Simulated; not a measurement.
Input (PBE0/STO-3G):

Input:
```yaml
crystal:
  periodic: [false, false, false]
  atoms:
    - {symbol: I, position_ang: [-0.00000000, -0.00000000, -1.30342046]}
    - {symbol: I, position_ang: [0.00000000, 0.00000000, 1.30342046]}
basis:
  gaussian:
    orbitals: STO-3G
hamiltonian:
  xc: {name: PBE0}
total_charge: 1
magnetization: {spin_polarized: true, initial_magnetization: 1}
```

End of the output:

```
WARN dft: RAYON_NUM_THREADS=1 ignored (pool sized by the plan → 1); use --threads N
Functional definition: PBE0
integrals: 0.01 GiB planned
562 factors; integrals over basis functions are off by at most 1.2e-5 eV
mean field: 0.45 GiB planned
mean field evaluation 1: about -372927.7207 eV, gradient 1.9e0 eV
mean field evaluation 2: about -372927.7798 eV, gradient 3.3e-1 eV
mean field evaluation 4: about -372927.7938 eV, gradient 3.3e-1 eV
mean field evaluation 8: about -372927.7956 eV, gradient 1.2e-3 eV
mean field evaluation 16: about -372927.7975 eV, gradient 1.2e-1 eV
mean field -372927.79563906 eV, -13704.8437101967 hartree, gradient 3.0e-6 eV, S^2 0.750192; 1 other end points of the search recorded, 0 dependent functions left out
reference -372927.79564962 eV, -13704.8437105848 hartree; 53, 52 occupied and 1, 2 virtual orbitals, 562 factors
Total energy: -372927.79564962 eV, -13704.8437105848 hartree
```
